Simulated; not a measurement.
trans-Mn(MeOH)2(malonaldehydate)2 (C8H14MnO6), relaxed as a doublet with UKS r2SCAN-D4/def2-SVP, starting from the r2SCAN-D4/def2-SVP geometry of the neutral sextet. Force threshold 0.03 eV/Å.

The charge 0 doublet is spin-contaminated (final ⟨S²⟩ up to 1.36, 0.75 for a pure state). The name describes the sextet; other states may take another shape. At r2SCAN-D4/def2-SVP a sextet of charge 0 lies 1.21 eV below the doublet, each at its own geometry.

Start:

```xyz
29

Mn   -0.0357    0.0721    0.2285
O     2.0704    0.8474    0.2569
C     2.3371    2.1705   -0.2002
H     2.6091    0.2091   -0.2330
H     3.3568    2.4857    0.0787
H     1.6051    2.8213    0.2945
H     2.2034    2.2592   -1.2918
O    -2.0017   -0.8511   -0.3474
C    -2.2002   -2.2543   -0.2015
H    -2.2102   -0.5760   -1.2517
H    -3.2726   -2.5081   -0.2528
H    -1.8087   -2.5198    0.7889
H    -1.6456   -2.8260   -0.9646
O    -0.5274    1.8390    1.2506
C    -0.8182    1.9426    2.4746
C    -0.8826    0.9118    3.4298
C    -0.6179   -0.4419    3.1534
O    -0.2866   -0.9495    2.0461
H    -1.0530    2.9672    2.8439
H    -1.1557    1.1803    4.4535
H    -0.7107   -1.1440    4.0137
O     1.0052   -1.5317   -0.7639
C     1.1464   -1.7012   -2.0055
C     0.7251   -0.8448   -3.0420
C     0.0518    0.3772   -2.8440
O    -0.3017    0.8908   -1.7482
H     1.6719   -2.6307   -2.3273
H     0.9443   -1.1439   -4.0706
H    -0.1979    0.9488   -3.7686
```

| step | energy (eV) | largest force component (eV/Å) | SCF passes |
| --- | --- | --- | --- |
| 1 | -52097.2202 | 0.715 | 124 |
| 2 | -52097.5331 | 1.238 | 157 |
| 3 | -52097.8906 | 0.948 | 75 |
| 4 | -52097.9748 | 1.052 | 65 |
| 5 | -52098.0688 | 0.580 | 57 |
| 6 | -52098.0880 | 0.274 | 54 |
| 7 | -52098.0979 | 0.509 | 47 |
| 8 | -52098.1108 | 0.041 | 48 |
| 9 | -52098.1120 | 0.018 | 48 |
| 10 | -52098.1129 | 0.037 | 47 |
| 11 | -52098.1132 | 0.035 | 48 |
| 12 | -52098.1134 | 0.018 | 48 |

Force components are those of the run's own axes.

End:

Cartesian coordinates in Å:
```
Mn -0.041 0.044 0.164
O 1.875 0.822 0.451
C 2.285 2.001 -0.239
H 2.522 0.109 0.340
H 3.194 2.420 0.223
H 1.456 2.714 -0.142
H 2.462 1.804 -1.310
O -1.962 -0.729 -0.103
C -2.160 -2.132 -0.256
H -2.401 -0.234 -0.811
H -3.223 -2.389 -0.112
H -1.554 -2.612 0.522
H -1.817 -2.485 -1.243
O -0.800 1.644 0.921
C -1.030 1.791 2.164
C -0.801 0.849 3.180
C -0.259 -0.424 2.951
O 0.107 -0.909 1.831
H -1.461 2.768 2.461
H -1.060 1.123 4.206
H -0.125 -1.089 3.828
O 0.807 -1.517 -0.593
C 1.057 -1.662 -1.837
C 0.723 -0.766 -2.867
C 0.075 0.462 -2.652
O -0.273 0.951 -1.524
H 1.581 -2.597 -2.118
H 0.981 -1.041 -3.893
H -0.156 1.084 -3.540
```

By distances, no bond broke or formed. The bond that changes most is Mn1–O26, from 2.16 to 1.93 Å (atoms count from 1).

The force fell under the threshold at step 9, but the optimiser went on. No frequencies were taken in this run, so the end may be a saddle point.

Run time 61 s (2 threads of AMD EPYC 7R13 on a shared host and a share (18 GiB) of an NVIDIA H100 80GB HBM3).
